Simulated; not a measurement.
Computed with an electronic-structure code on PBE0-D4/def2-TZVP structures; ΔE is electronic, products minus reactants. CCSD(T)/CBS adds triple-zeta CCSD(T) − MP2 to the extrapolated MP2 energy (def2 sets, frozen cores). Functionals use def2-TZVPP. def2 core potentials past Kr. For Ga, Sn outer-core shells are correlated without core-valence functions, which leaves a few kJ/mol of doubt a bond. Scalar relativity is left out up to krypton. Each species was taken in one conformer, which may not be the lowest.

`[CH3][SnH2][N]=C=O` + `[NH2][GaH][CH2]F` → `C[NH][GaH][CH2]F` + `O=C=[N][SnH3]`  (substitution at a C–Sn bond)

```
             level  ΔE (kJ/mol)
           PBE0-D4         68.3
    MP2/def2-QZVPP         83.0
SCS-MP2/def2-QZVPP         77.9
      HF/CBS(def2)         68.4
```

Problem. What does CCSD(T)/CBS give? (Best estimate.)

Solution. The calculation gave: +78.3 kJ/mol. The listed levels differ from it by -10.0, 4.7, -0.4, -9.9 kJ/mol.

Largest T1 diagnostic among the species: 0.016.

In def2-TZVPP, CCSD(T) changes the Hartree–Fock value by +4.2 kJ/mol (the triples alone add +0.1 kJ/mol) and MP2 changes it by +11.4 kJ/mol.

CCSD(T)/CBS has its own doubt, a few kJ/mol and more with outer-core shells, so smaller differences from it don't rank the levels.

Wall-clock times of runs on species here (7 to 12 atoms): PBE0-D4/def2-TZVPP single point (4 runs), 1.3 to 4 s each on 2 to 4 threads; CCSD(T)/def2-TZVPP single point (4 runs), 3.5 s to 5.1 min each on 2 to 4 threads, plus one NVIDIA H100 GPU for one of the runs. They ran on AMD EPYC 7R13 or Arm Neoverse V2. The hosts and some GPUs were shared, so the times are rough. The program was a development build.
